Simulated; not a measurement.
The same hydrogenolysis along the group B, Al, In.

Gas-phase electronic energies from the program, PBE0-D4/def2-TZVP geometries. CCSD(T)/CBS is the MP2 limit (def2-TZVPP, def2-QZVPP) plus CCSD(T) − MP2 in def2-TZVPP, frozen cores. This one scheme is used for every species. DFT in def2-TZVPP. Elements past krypton have def2 core potentials. For In outer-core shells are correlated without core-valence functions, which leaves a few kJ/mol of doubt a bond.

```json
{"reaction": "`CB([SiH3])Cl` + H₂ → `CBCl` + SiH₄", "CCSD(T)/CBS(def2) (kcal/mol)": "-9.4"}
{"reaction": "`[CH3][Al]([SiH3])[Cl]` + H₂ → `[CH3][AlH][Cl]` + SiH₄", "CCSD(T)/CBS(def2) (kcal/mol)": "-2.9"}
{"reaction": "`[CH3][In]([SiH3])[Cl]` + H₂ → `[CH3][InH][Cl]` + SiH₄", "CCSD(T)/CBS(def2) (kcal/mol)": "?"}
```

Task: Fill in the missing values. (Best estimate.)

Result: the program gave: `[CH3][In]([SiH3])[Cl]` + H₂ → `[CH3][InH][Cl]` + SiH₄: +3.9 kcal/mol.

Largest T1 diagnostic: 0.012, for `[CH3][In]([SiH3])[Cl]`.

Wall times of runs on species here (2 to 10 atoms): PBE0-D4/def2-TZVPP single point (8 runs), 0.05 to 6.5 s each; PBE0-D4/def2-TZVP vibrational analysis (8 runs), 0.15 s to 7.9 min each. They ran on 2 to 4 threads (processor not recorded). The program was a development build.
